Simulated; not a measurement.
The einsteinium ion Es+, 98 electrons, occupied as [Rn] 5f11 7s1. Calculated with a radial shooting solver on a logarithmic mesh with Libxc functionals: Dirac Kohn-Sham, exchange-only LDA, spin-unpolarised, spherical densities, finite nucleus; open shells fill j = l - 1/2 first; Fermi nuclear charge, rms radius 5.85 fm (estimated from 0.836 A^(1/3) + 0.57 fm). Some entries of the table are withheld. Estimate them.

| orbital | occ. | eigenvalue (eV) | <r^2> (bohr^2) | r(max) (bohr) |
|---|---|---|---|---|
| 1s1/2 | 2 | -138491.2 | 0.0002118 | 0.007073 |
| 2s1/2 | 2 | -26619.23 | 0.003079 | 0.04328 |
| 2p1/2 | 2 | -25780.34 | 0.002078 | 0.03014 |
| 2p3/2 | 4 | -20237.28 | 0.003234 | 0.04003 |
| 3s1/2 | 2 | -6875.580 | 0.01999 | 0.1227 |
| 3p1/2 | 2 | -6482.157 | 0.01778 | 0.1129 |
| 3p3/2 | 4 | -5180.783 | 0.02381 | 0.1324 |
| 3d3/2 | 4 | -4556.237 | 0.01769 | 0.1011 |
| 3d5/2 | 6 | -4304.014 | 0.01927 | 0.1062 |
| 4s1/2 | 2 | -1825.550 | 0.09131 | 0.2721 |
| 4p1/2 | 2 | -1642.356 | 0.09005 | 0.2671 |
| 4p3/2 | 4 | -1290.486 | 0.1160 | 0.3041 |
| 4d3/2 | 4 | -999.3613 | 0.1132 | 0.2907 |
| 4d5/2 | 6 | -936.5226 | 0.1211 | 0.3010 |
| 4f5/2 | 6 | -552.5128 | 0.1101 | 0.2513 |
| 4f7/2 | 8 | -535.1702 | 0.1138 | 0.2557 |
| 5s1/2 | 2 | -421.2160 | 0.3744 | 0.5542 |
| 5p1/2 | 2 | -345.6836 | 0.3992 | 0.5655 |
| 5p3/2 | 4 | -254.8360 | 0.5157 | 0.6397 |
| 5d3/2 | 4 | -143.9501 | 0.6272 | 0.6784 |
| 5d5/2 | 6 | -130.4955 | 0.6759 | 0.7019 |
| 6s1/2 | 2 | -63.1249 | 1.839 | 1.166 |
| 6p1/2 | 2 | -40.8318 | 2.314 | 1.264 |
| 6p3/2 | 4 | -27.0717 | 3.350 | 1.487 |
| 5f5/2 | 6 | -10.7561 | 1.635 | (1) |
| 5f7/2 | 5 | -8.9814 | 1.807 | (2) |
| 7s1/2 | 1 | -8.8169 | 14.37 | 3.087 |
| 6d3/2 | 0 | -5.9560 | 10.75 | (3) |
| 7p1/2 | 0 | -5.4081 | (4) | 3.850 |
| 6d5/2 | 0 | -5.3902 | 12.46 | (5) |
| 7p3/2 | 0 | -4.3642 | (6) | 4.582 |
| 6f5/2 | 0 | -0.9436 | 247.5 | 12.64 |
| 6f7/2 | 0 | -0.9424 | 248.8 | 12.68 |

Answer. 
(1) 5f5/2 r(max) (bohr): 0.8416
(2) 5f7/2 r(max) (bohr): 0.8600
(3) 6d3/2 r(max) (bohr): 2.199
(4) 7p1/2 <r^2> (bohr^2): 22.96
(5) 6d5/2 r(max) (bohr): 2.370
(6) 7p3/2 <r^2> (bohr^2): 31.50

Run time: the calculation behind this took 0.21 s of wall time on one thread (processor not recorded).
